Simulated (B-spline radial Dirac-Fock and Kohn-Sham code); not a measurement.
# 5p3/2 photoionisation of Th near threshold

System: neutral thorium, [Rn] 6d2 7s2. The computed 5p3/2 threshold is 198.1 eV; without correlation, outer thresholds are uncertain by 1 to 2 eV. With an open shell the threshold is an average over the terms of the final ion.

The computed values come from a radial finite-basis atomic code: Dirac-Hartree-Slater photoionisation with all multipoles and Dirac-Fock thresholds. Interchannel coupling and autoionising resonances are not included, so magnitudes near threshold are approximate.

```csv
kinetic energy (eV),σ (Mb),β
1.5,0.332,-0.04
2.3,0.341,-0.06
3.7,0.350,-0.08
5.7,0.358,-0.12
9.0,0.362,-0.18
14.0,0.359,-0.27
21.9,0.343,-0.37
34.2,0.310,-0.47
53.5,0.271,-0.53
83.7,0.235,-0.49
130.9,0.196,-0.30
204.6,0.158,0.02
319.9,0.120,0.40
```

The cross section shows no minimum in this range. Its largest value, 0.362 Mb, lies 9 eV above threshold, delayed by the centrifugal barrier of the l+1 channel. β ranges from -0.53 (at 53.5 eV) to 0.59.
